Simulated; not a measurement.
The berkelium ion Bk+, 96 electrons, occupied as [Rn] 5f9 7s1.

Calculated with a radial shooting solver on a logarithmic mesh with Libxc functionals: Dirac Kohn-Sham, PBEsol, spin-unpolarised, spherical densities, finite nucleus; open shells fill j = l - 1/2 first; Fermi nuclear charge, rms radius 5.82 fm (estimated from 0.836 A^(1/3) + 0.57 fm).

Energy parts (eV):
| part | energy |
|---|---|
| total | -875970.44 |
| kinetic | 1104340.65 |
| electron-nucleus | -2289995.74 |
| Hartree | 323859.27 |
| exchange-correlation | -14174.62 |

Orbitals (lengths in bohr, moments of r in powers of bohr):
orbital  occ.  eigenvalue (eV)      <r^2>
1s1/2       2        -131663.7  0.0002250
2s1/2       2        -25102.67   0.003283
2p1/2       2        -24285.49   0.002230
2p3/2       4        -19291.95   0.003388
3s1/2       2        -6446.623    0.02128
3p1/2       2        -6065.953    0.01898
3p3/2       4        -4899.545    0.02504
3d3/2       4        -4294.699    0.01865
3d5/2       6        -4065.399    0.02025
4s1/2       2        -1695.428    0.09758
4p1/2       2        -1519.545    0.09655
4p3/2       4        -1207.287     0.1229
4d3/2       4        -927.3241     0.1205
4d5/2       6        -870.9884     0.1287
4f5/2       6        -502.0994     0.1186
4f7/2       8        -486.7712     0.1224
5s1/2       2        -388.7294     0.4054
5p1/2       2        -317.3811     0.4346
5p3/2       4        -238.7078     0.5540
5d3/2       4        -133.8855     0.6817
5d5/2       6        -122.1875     0.7321
5f5/2       6         -10.5910      1.874
5f7/2       3          -9.1420      2.057
6s1/2       2         -60.4241      1.991
6p1/2       2         -39.5689      2.508
6p3/2       4         -27.4667      3.513
7s1/2       1          -9.2234      14.69

The highest occupied level is 5f7/2 at -9.142 eV. For comparison, the ionisation energy in NIST's Atomic Spectra Database is 11.9 eV (semi-empirical). In exact Kohn-Sham theory the highest level is minus the ionisation energy, but local and semilocal functionals leave it too shallow, through self-interaction and a potential that decays too fast; potentials with the right tail come closer.

Beside tabulated values, note that spin-unpolarised runs miss the spin-polarisation part of the exchange energy of open shells.

The calculation behind this took 0.23 s on one thread (processor not recorded).
